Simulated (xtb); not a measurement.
The aim was a calculation of H10Si4, triplet, at the geometry of the source list (a higher spin typed on purpose: for a closed-shell molecule this is an excited state) with GFN2-xTB run with xtb.

xtb was given this input:
```
$ xtb mol.xyz --gfn 2 --chrg 0 --uhf 2 --alpb dsmo --json

# file mol.xyz
14

Si     2.09880000    -0.87300000     0.89290000
Si     1.09490000     1.11200000     0.25760000
Si    -0.71730000     0.79770000    -1.16240000
Si    -2.37460000    -0.52120000    -0.23230000
H      3.28050000    -0.73640000     1.74650000
H      1.15460000    -1.72180000     1.62540000
H      2.52530000    -1.64310000    -0.27930000
H      2.09350000     2.03230000    -0.31060000
H      0.63210000     1.83500000     1.45550000
H     -0.23430000     0.17600000    -2.40820000
H     -1.28150000     2.07290000    -1.63420000
H     -2.84200000     0.04230000     1.03770000
H     -3.56690000    -0.71180000    -1.06040000
H     -1.86320000    -1.86090000     0.07180000
```

The log (banner, timings and long lists left out):

```
   ID    Z sym.   atoms
    1   14 Si     1-4
    2    1 H      5-14

           -------------------------------------------------
          |                Calculation Setup                |
           -------------------------------------------------

########################################################################
[ERROR] Program stopped due to fatal error
-2- Could not setup defaults
-1- solv_model_loadInternalParam: solvent: 'dsmo' is not parametrized
########################################################################
```

### Question
Why isn't this the intended calculation, and what should change?

### Answer
The solvent name is misspelt. The program stops before any SCF cycle: `-1- solv_model_loadInternalParam: solvent: 'dsmo' is not parametrized`. Mend: a solvent from the ALPB list, or none as in the mended run.
```diff
-$ xtb mol.xyz --gfn 2 --chrg 0 --uhf 2 --alpb dsmo --json
+$ xtb mol.xyz --gfn 2 --chrg 0 --uhf 2 --json
```
The mended run converges to -11.83887 Eh.
